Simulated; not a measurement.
Species: Mt. Configuration: [Rn] 5f14 6d7 7s2 (a chosen configuration; the ground configuration is not known). Method: scalar-relativistic Kohn-Sham, r2SCAN, spin-polarised, spherical densities, finite nucleus; open shells are filled with parallel spins first (spin-orbit coupling, left out, can overturn this in heavy ions); meta-GGA in the generalised Kohn-Sham scheme; Fermi nuclear charge, rms radius 6.02 fm (estimated from 0.836 A^(1/3) + 0.57 fm); computed with a radial shooting solver on a logarithmic mesh with Libxc functionals.

Normalised radial functions P(r) = r R(r), r in bohr:

| r | 5f down |
|---|---|
| 0.001622 | 0.0000 |
| 0.002216 | 0.0000 |
| 0.003027 | 0.0000 |
| 0.004135 | 0.0000 |
| 0.005695 | 0.0001 |
| 0.00778 | 0.0002 |
| 0.01063 | 0.0006 |
| 0.01452 | 0.0018 |
| 0.01984 | 0.0051 |
| 0.02732 | 0.0147 |
| 0.03732 | 0.0384 |
| 0.05099 | 0.0932 |
| 0.06965 | 0.2033 |
| 0.09592 | 0.3906 |
| 0.131 | 0.6068 |
| 0.179 | 0.7112 |
| 0.2446 | 0.4892 |
| 0.3341 | -0.1354 |
| 0.4601 | -0.8980 |
| 0.6286 | -1.2615 |
| 0.8588 | -1.0802 |
| 1.173 | -0.6393 |
| 1.603 | -0.2674 |
| 2.207 | -0.0745 |
| 3.016 | -0.0141 |
| 4.12 | -0.0016 |
| 5.628 | -0.0001 |
| 7.689 | 0.0000 |

5f down: eigenvalue -50.580 eV, 1 radial node at r = 0.316 bohr, <r> = 0.773 bohr, 90 % of the charge inside 1.18 bohr.

Time and hardware: the calculation behind this took 0.4 s on one thread (processor not recorded).
